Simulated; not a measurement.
AlH5O (SMILES O.[AlH3]) moved off its minimum; all values from the program, cores frozen in correlated methods.
(charge 0, multiplicity 1)
```xyz
7

Al    -0.66699     0.34132     0.00875
H     -1.37255     0.60481     1.35596
H     -0.06325     1.64343    -0.84851
H     -1.26625    -0.80477    -0.86921
O      1.15087    -0.56073     0.27272
H      1.91842    -0.04535    -0.13547
H      1.18784    -1.42864     0.00488
```

Forces at r2SCAN/def2-TZVPP (eV/Å):

```
atom      Fx      Fy      Fz
----  ------  ------  ------
Al1    0.606   0.774  -1.053
H2    -0.051   0.074   0.680
H3    -0.173  -0.557   0.475
H4    -0.146  -0.422  -0.239
O5     1.168   4.422   0.457
H6    -1.638  -1.163   0.773
H7     0.234  -3.128  -1.094
```

### Question
Give the forces (eV/Å), the total energy and the dipole at CCSD(T)/cc-pV(T+d)Z.

### Answer

```
atom      Fx      Fy      Fz
----  ------  ------  ------
Al1    0.537   0.815  -1.086
H2    -0.034   0.068   0.673
H3    -0.180  -0.575   0.491
H4    -0.141  -0.413  -0.229
O5     1.210   4.460   0.493
H6    -1.667  -1.231   0.779
H7     0.276  -3.124  -1.120
```
Energy -320.1239 hartree, dipole 4.93 D.
